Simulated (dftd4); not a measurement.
Here is a job for dftd4.
```
$ dftd4 mol.xyz --func bp86 --charge 1 --json dftd4.json --noedisp --property

# file mol.xyz
14

C     -1.06388584     1.45690823    -1.06697605
Si    -0.13299615     0.04835905    -0.22346662
C      1.25951677    -0.76400865    -1.35353272
C     -1.17598286    -1.61597947    -0.08841501
Cl     0.65375513     0.46638785     1.57263565
H     -1.46681516     1.16911933    -2.03646840
H     -1.90020482     1.80571732    -0.46111094
H     -0.42194131     2.32283395    -1.22899336
H      1.74584862    -1.58379685    -0.83628964
H      0.82833941    -1.11182989    -2.28480650
H      1.97324999     0.03065881    -1.54527291
H     -1.50789154    -1.92907517    -1.07125381
H     -2.03001358    -1.36973709     0.53421811
H     -0.59035104    -2.40103118     0.37724679
```

**Question.** Estimate the partial charges in atom order that dftd4 with D4 for bp86 returns for this input.

**Answer.** C1 -0.19, Si2 0.19, C3 -0.20, C4 -0.20, Cl5 -0.03, H6 0.15, H7 0.16, H8 0.16, H9 0.16, H10 0.15, H11 0.16, H12 0.15, H13 0.16, H14 0.16

**Question.** Predict the dispersion energy from D4 for bp86.

**Answer.** -9.15 kcal/mol
